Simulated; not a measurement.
The numbers below are computed, except where a source is named.
Isoelectronic series with 13 electrons, all held in the configuration [Ne] 3s2 3p1, which need not be the ground one along the series. Level of theory: scalar-relativistic Kohn-Sham, LDA (Slater exchange, Perdew-Wang correlation), spin-polarised, spherical densities, finite nucleus; open shells are filled with parallel spins first (spin-orbit coupling, left out, can overturn this in heavy ions); Fermi nuclear charge, rms radius of each element as measured or else 0.836 A^(1/3) + 0.57 fm (a radial shooting solver on a logarithmic mesh with Libxc functionals). Total energies (hartree) and orbital eigenvalues (eV) (* marks an orbital that is empty in some or all of the ions):

ion    E (hartree)     3d up*   3p down*      3p up    3s down
Bk84+  -21938.6768  -11369.14  -12172.31  -12192.47  -13501.68
Cf85+  -22481.4732  -11640.18  -12471.55  -12491.99  -13867.23
Es86+  -23034.4693  -11914.58  -12775.05  -12795.77  -14240.42
Fm87+  -23597.5015  -12192.35  -13082.85  -13103.86  -14621.24
Md88+  -24171.3093  -12473.49  -13394.98  -13416.27  -15010.17
No89+  -24755.9237  -12758.01  -13711.47  -13733.05  -15407.31
Lr90+  -25351.1195  -13045.94  -14032.36  -14054.23  -15812.59
Rf91+  -25958.1427  -13337.26  -14357.67  -14379.84  -16226.81
Db92+  -26576.8417  -13631.99  -14687.45  -14709.92  -16649.98
Sg93+  -27207.5383  -13930.14  -15021.73  -15044.51  -17082.36
Bh94+  -27850.5711  -14231.71  -15360.55  -15383.64  -17524.25
Hs95+  -28506.5624  -14536.71  -15703.94  -15727.34  -17976.10
Mt96+  -29174.3715  -14845.18  -16051.96  -16075.68  -18437.31
Ds97+  -29855.9333  -15157.09  -16404.63  -16428.67  -18909.16
Rg98+  -30552.1080  -15472.45  -16761.98  -16786.34  -19392.26
Cn99+  -31262.0596  -15791.30  -17124.07  -17148.76  -19886.22

Time and hardware: 16 timed runs behind this took 0.15 to 0.17 s of wall time each (median 0.16 s), on one thread (processor not recorded).
